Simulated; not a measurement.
The numbers below are computed, except where a source is named.
Cm43+, 53 electrons, occupied as [Kr] 4d10 4f7. Level of theory: Dirac Kohn-Sham, relativistic LDA (MacDonald-Vosko exchange, VWN5 correlation), spin-unpolarised, spherical densities, finite nucleus; open shells fill j = l - 1/2 first; Fermi nuclear charge, rms radius 5.8153 fm (a radial shooting solver on a logarithmic mesh with Libxc functionals).

Unscreened Slater integrals over Kohn-Sham orbitals (eV). Large and small components are both included.

\begin{tabular}{lr}
integral & value \\ \hline
F0(4f7/2,4f7/2) & 83.531 \\
F2(4f7/2,4f7/2) & 44.591 \\
F4(4f7/2,4f7/2) & 29.188 \\
F6(4f7/2,4f7/2) & 21.385 \\
F0(4f7/2,4f5/2) & 84.082 \\
F2(4f7/2,4f5/2) & 44.791 \\
F4(4f7/2,4f5/2) & 29.297 \\
G2(4f7/2,4f5/2) & 44.253 \\
G4(4f7/2,4f5/2) & 28.960 \\
G6(4f7/2,4f5/2) & 21.216 \\
F0(4f7/2,4d5/2) & 79.404 \\
F2(4f7/2,4d5/2) & 39.478 \\
F4(4f7/2,4d5/2) & 25.599 \\
G1(4f7/2,4d5/2) & 40.155 \\
G3(4f7/2,4d5/2) & 27.778 \\
G5(4f7/2,4d5/2) & 20.430 \\
F0(4f7/2,4d3/2) & 80.649 \\
F2(4f7/2,4d3/2) & 40.338 \\
G3(4f7/2,4d3/2) & 28.701 \\
G5(4f7/2,4d3/2) & 21.030 \\
F0(4f5/2,4f5/2) & 84.649 \\
F2(4f5/2,4f5/2) & 45.012 \\
F4(4f5/2,4f5/2) & 29.422 \\
F0(4f5/2,4d5/2) & 79.866 \\
F2(4f5/2,4d5/2) & 39.456 \\
F4(4f5/2,4d5/2) & 25.503 \\
G1(4f5/2,4d5/2) & 39.642 \\
G3(4f5/2,4d5/2) & 27.436 \\
G5(4f5/2,4d5/2) & 20.180 \\
F0(4f5/2,4d3/2) & 81.137 \\
F2(4f5/2,4d3/2) & 40.347 \\
G1(4f5/2,4d3/2) & 41.873 \\
G3(4f5/2,4d3/2) & 28.735 \\
F0(4d5/2,4d5/2) & 77.167 \\
F2(4d5/2,4d5/2) & 39.249 \\
F4(4d5/2,4d5/2) & 26.662 \\
F0(4d5/2,4d3/2) & 78.250 \\
F2(4d5/2,4d3/2) & 39.662 \\
G2(4d5/2,4d3/2) & 39.306 \\
G4(4d5/2,4d3/2) & 26.713 \\
F0(4d3/2,4d3/2) & 79.402 \\
F2(4d3/2,4d3/2) & 40.192 \\
\end{tabular}

The calculation behind this took 0.12 s of wall time on one thread (processor not recorded).
